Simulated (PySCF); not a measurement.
## Po (polonium, neutral) across methods

[Xe] 4f14 5d10 6s1 6p5, high-spin 3P determinant (an excited configuration). Calculation: PySCF 2.14, in aug-cc-pVQZ-PP with one added diffuse shell each of s, p, d, f, g type with ECP60MDF (8s8p6d4f3g, 117 functions); a scalar-relativistic core potential. The B2PLYP total includes its PT2 part (frozen core); its orbital energies are those of the SCF part.

```tsv
method	E (hartree)	mean ε 6s α (eV)	mean ε 6p α (eV)	mean ε 6p β (eV)	Σ⟨r²⟩ (bohr²)	⟨S²⟩
PBE	-237.3968	-18.372	-6.790	-5.665	71.39	2.006
r2SCAN	-237.4821	-19.264	-7.237	-5.733	71.12	2.017
LDA	-237.0674	-18.602	-6.894	-5.863	71.24	2.004
wB97M-V	-237.3115	-23.066	-10.035	-8.236	71.59	2.009
UHF	-236.28877	-25.859	-10.921	-7.391	73.18	2.050
B2PLYP	-237.0570	-22.334	-8.923	-6.806	72.05	2.017
PBE0	-237.3741	-20.430	-7.968	-6.372	71.28	2.010
```

Question: Estimate the same row for CAM-B3LYP.

Answer: E (hartree) = -237.3461; mean ε 6s α (eV) = -22.035; mean ε 6p α (eV) = -9.122; mean ε 6p β (eV) = -7.514; Σ⟨r²⟩ (bohr²) = 71.47; ⟨S²⟩ = 2.008.

Energies and moments cover only the electrons outside the core potential. Spin-orbit coupling, absent here, splits the open shell strongly.
